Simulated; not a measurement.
Reactions of `C[SiH]([AlH2])O[SiH3]`.

Calculated with an electronic-structure code (gas phase, PBE0-D4/def2-TZVP geometries, no zero-point term in ΔE). CCSD(T)/CBS adds triple-zeta CCSD(T) − MP2 to the extrapolated MP2 energy (def2 sets, frozen cores). This one scheme is used for every species. DFT in def2-TZVPP. Elements past krypton have def2 core potentials. For Ge, Hf outer-core shells are correlated without core-valence functions, which leaves a few kJ/mol of doubt a bond. Scalar relativity is left out up to krypton. Each species was taken in one conformer, which may not be the lowest. Close contacts that the SMILES don't draw, and that count in the energies: H···Hf 2.70 Å in `C[S][Hf]([F])([F])[F]`.

```tsv
reaction	PBE0-D4 (kJ/mol)	B2PLYP (kJ/mol)	PBE-D4 (kJ/mol)	MP2/CBS(def2) (kJ/mol)	CCSD(T)/CBS(def2) (kJ/mol)
`C[SiH]([AlH2])O[SiH3]` + NH₃ → `[NH2][AlH2]` + `C[SiH2]O[SiH3]`	-101	-123	-98	-125	-116
`C[SiH]([AlH2])O[SiH3]` + `[SH][GeH2][Cl]` → `C[SiH]([AlH2])Cl` + `[SiH3][O][GeH2][SH]`	28	30	26	24	26
`C[SiH]([AlH2])O[SiH3]` + GeH₄ → `[AlH2][GeH3]` + `C[SiH2]O[SiH3]`	-38	-44	-35	-46	-43
`C[SiH]([AlH2])O[SiH3]` + H₂ → `[AlH2][SiH2]O[SiH3]` + CH₄	-24	-31	-21	-19	-24
`C[SiH]([AlH2])O[SiH3]` + `[F][Hf]([F])([F])[SH]` → `C[S][Hf]([F])([F])[F]` + `[AlH2][SiH2]O[SiH3]`	62	60	60	60	60
`C[SiH]([AlH2])O[SiH3]` → `[SiH3]C[O][AlH][SiH3]`	139	148	126	160	151
`C[SiH]([AlH2])O[SiH3]` + `C[SiH](N)O` → `[AlH2][SiH2]O[SiH3]` + `CN[SiH](C)O`	81	80	81	88	83
`C[SiH]([AlH2])O[SiH3]` + `CCO` → `CC[O][AlH2]` + `C[SiH2]O[SiH3]`	-139	-165	-135	-167	-156
`C[SiH]([AlH2])O[SiH3]` + NH₃ → `C[SiH](N)O[SiH3]` + `[AlH3]`	-69	-84	-62	-89	-81
`C[SiH]([AlH2])O[SiH3]` + `C=C` → `C=C[SiH](C)O[SiH3]` + `[AlH3]`	-13	-21	-9	-30	-22
```

Largest T1 diagnostic: 0.016, for `[F][Hf]([F])([F])[SH]`.

Wall times of runs on species here (2 to 16 atoms): PBE-D4/def2-TZVPP single point (23 runs), 0.1 to 7 s each on 2 to 4 threads, plus one NVIDIA H100 GPU for 2 of the runs; PBE0-D4/def2-TZVP vibrational analysis (17 runs), 0.15 s to 7.6 min each on 2 to 4 threads, plus one NVIDIA H100 GPU for one of the runs. They ran on various AMD EPYC and Arm Neoverse processors (where recorded). Some hosts and some GPUs were shared with other jobs. The program was a development build.
